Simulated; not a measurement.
The numbers below are computed, except where a source is named.
Ionisation ladder of uranium, from U66+ to U87+. Each ion is in the ground configuration listed by NIST, and IE = E(next ion) - E(this ion). Level of theory: Dirac Kohn-Sham, PBE, spin-unpolarised, spherical densities, finite nucleus; open shells fill j = l - 1/2 first; Fermi nuclear charge, rms radius 5.8571 fm (a radial shooting solver on a logarithmic mesh with Libxc functionals).

species,configuration,"IE, Delta-SCF (eV)",-e(HOMO) (eV),HOMO,"IE, NIST (eV)",kind,error (eV)
U66+,[Ar] 3d8,7739.3,7652.9,3d5/2,7730,theory,+9.3
U67+,[Ar] 3d7,7913.2,7826.0,3d5/2,7910,theory,+3.2
U68+,[Ar] 3d6,8088.4,8000.5,3d5/2,8090,theory,-1.6
U69+,[Ar] 3d5,8264.9,8176.4,3d5/2,8260,theory,+4.9
U70+,[Ar] 3d4,8656.7,8564.4,3d3/2,8650,theory,+6.7
U71+,[Ar] 3d3,8842.3,8749.3,3d3/2,8830,theory,+12.3
U72+,[Ar] 3d2,9029.1,8935.5,3d3/2,9030,theory,-0.9
U73+,[Ar] 3d1,9217.3,9123.0,3d3/2,9210,theory,+7.3
U74+,[Ar],9733.9,9653.6,3p3/2,9720,theory,+13.9
U75+,[Ne] 3s2 3p5,9894.9,9814.3,3p3/2,9870,theory,+24.9
U76+,[Ne] 3s2 3p4,10056.1,9975.4,3p3/2,10040,theory,+16.1
U77+,[Ne] 3s2 3p3,10217.4,10136.8,3p3/2,10200,theory,+17.4
U78+,[Ne] 3s2 3p2,11456.5,11365.9,3p1/2,11410,theory,+46.5
U79+,[Ne] 3s2 3p1,11637.4,11547.0,3p1/2,11600,theory,+37.4
U80+,[Ne] 3s2,12033.3,11950.8,3s1/2,11990,theory,+43.3
U81+,[Ne] 3s1,12198.8,12115.8,3s1/2,12160,theory,+38.8
U82+,[Ne],25320,25105,2p3/2,25260,theory,+59.6
U83+,[He] 2s2 2p5,25749,25534,2p3/2,25680,theory,+69.4
U84+,[He] 2s2 2p4,26181,25965,2p3/2,26150,theory,+30.6
U85+,[He] 2s2 2p3,26613,26397,2p3/2,26590,theory,+22.6
U86+,[He] 2s2 2p2,31211,30946,2p1/2,31060,theory,+151.1
U87+,[He] 2s2 2p1,31741,31476,2p1/2,31640,theory,+101.3

Reference values: NIST Atomic Spectra Database (exp. = measured, semi-emp. = semi-empirical, theory = theoretical value adopted there). The ionisation energy per charge of the ion left behind rises most, in proportion, at U82+ ([Ne]), from 148.77 to 305.06 eV. Spin polarisation and multiplet splitting are left out, so open shells lie too high by an amount that depends on their filling.

Beside tabulated values, note that spin-unpolarised runs miss the spin-polarisation part of the exchange energy of open shells.

Time and hardware: 23 timed runs behind this took 0.03 to 0.08 s of wall time each (median 0.06 s), on one thread (processor not recorded).
